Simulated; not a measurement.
Consider the redistribution: `C=C[SiH](O)Cl` + `[OH][GeH2][GeH3]` → `O[SiH](Cl)[GeH3]` + `C=[CH][GeH2][OH]`.

Program: an electronic-structure code. Geometries: PBE0-D4/def2-TZVP. ΔE: electronic, gas phase. CCSD(T)/CBS adds triple-zeta CCSD(T) − MP2 to the extrapolated MP2 energy (def2 sets, frozen cores). DFT in def2-TZVPP. For Ge outer-core shells are correlated without core-valence functions, which leaves a few kJ/mol of doubt a bond. Scalar relativity is left out up to krypton. One conformer a species, not always the lowest.

```tsv
level	ΔE (kJ/mol)	difference from CCSD(T)/CBS
PBE0-D4	33.8	1.7
ωB97M-V	36.2	4.1
B2PLYP	35.6	3.5
PBE	32.6	0.5
HF/def2-TZVPP	38.2	6.1
MP2/def2-TZVPP	33.1	1.0
CCSD/def2-TZVPP	32.8	0.7
HF/def2-QZVPP	39.4	7.3
HF/CBS(def2)	39.6	7.5
CCSD/CBS(def2)	33.1	1.0
CCSD(T)/CBS	32.1	0
```

Largest T1 diagnostic among the species: 0.012.

In def2-TZVPP, CCSD(T) changes the Hartree–Fock value by −6.3 kJ/mol (the triples alone add −1.0 kJ/mol) and MP2 changes it by −5.1 kJ/mol.

CCSD(T)/CBS has its own doubt, a few kJ/mol and more with outer-core shells, so smaller differences from it don't rank the levels.

Wall-clock times of runs on species here (9 to 10 atoms): PBE0-D4/def2-TZVPP single point (4 runs), 2.3 to 3.3 s each; CCSD(T)/def2-TZVPP single point (4 runs), 96 s to 2.1 min each. They ran on 4 threads of Arm Neoverse V1 or Arm Neoverse V2 (where recorded). Some hosts were shared, and the program was a development build.
